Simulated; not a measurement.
The numbers below are computed, except where a source is named.
All-electron atom: the radon ion Rn44+ in [Ar] 3d10 4s2 4p5.5 4d6 5s0.5 (fractional occupations, a model configuration). Level of theory: Dirac Kohn-Sham, HCTH/407, spin-unpolarised, spherical densities, finite nucleus; open shells fill j = l - 1/2 first; Fermi nuclear charge, rms radius 5.6915 fm (a radial shooting solver on a logarithmic mesh with Libxc functionals).

Unscreened Slater integrals over Kohn-Sham orbitals (eV). Large and small components are both included. Empty in this configuration: 5p1/2.

integral,value
"F0(5s1/2,5s1/2)",42.425
"F0(5s1/2,4d5/2)",50.184
"G2(5s1/2,4d5/2)",5.8046
"F0(5s1/2,4d3/2)",50.425
"G2(5s1/2,4d3/2)",5.6364
"F0(5s1/2,4p3/2)",50.015
"G1(5s1/2,4p3/2)",5.2867
"F0(5s1/2,5p1/2)",42.330
"G1(5s1/2,5p1/2)",28.703
"F0(4d5/2,4d5/2)",70.698
"F2(4d5/2,4d5/2)",35.943
"F4(4d5/2,4d5/2)",24.499
"F0(4d5/2,4d3/2)",71.416
"F2(4d5/2,4d3/2)",36.222
"G2(4d5/2,4d3/2)",35.962
"G4(4d5/2,4d3/2)",24.522
"F0(4d5/2,4p3/2)",70.037
"F2(4d5/2,4p3/2)",35.697
"G1(4d5/2,4p3/2)",43.828
"G3(4d5/2,4p3/2)",28.233
"F0(4d5/2,5p1/2)",50.099
"G3(4d5/2,5p1/2)",5.6420
"F0(4d3/2,4d3/2)",72.169
"F2(4d3/2,4d3/2)",36.562
"F0(4d3/2,4p3/2)",70.721
"F2(4d3/2,4p3/2)",35.889
"G1(4d3/2,4p3/2)",43.416
"G3(4d3/2,4p3/2)",28.064
"F0(4d3/2,5p1/2)",50.347
"G1(4d3/2,5p1/2)",5.3512
"F0(4p3/2,4p3/2)",69.621
"F2(4p3/2,4p3/2)",36.078
"F0(4p3/2,5p1/2)",49.926
"G2(4p3/2,5p1/2)",5.3438
"F0(5p1/2,5p1/2)",42.248

The calculation behind this took 0.11 s (wall time) on one thread (processor not recorded).
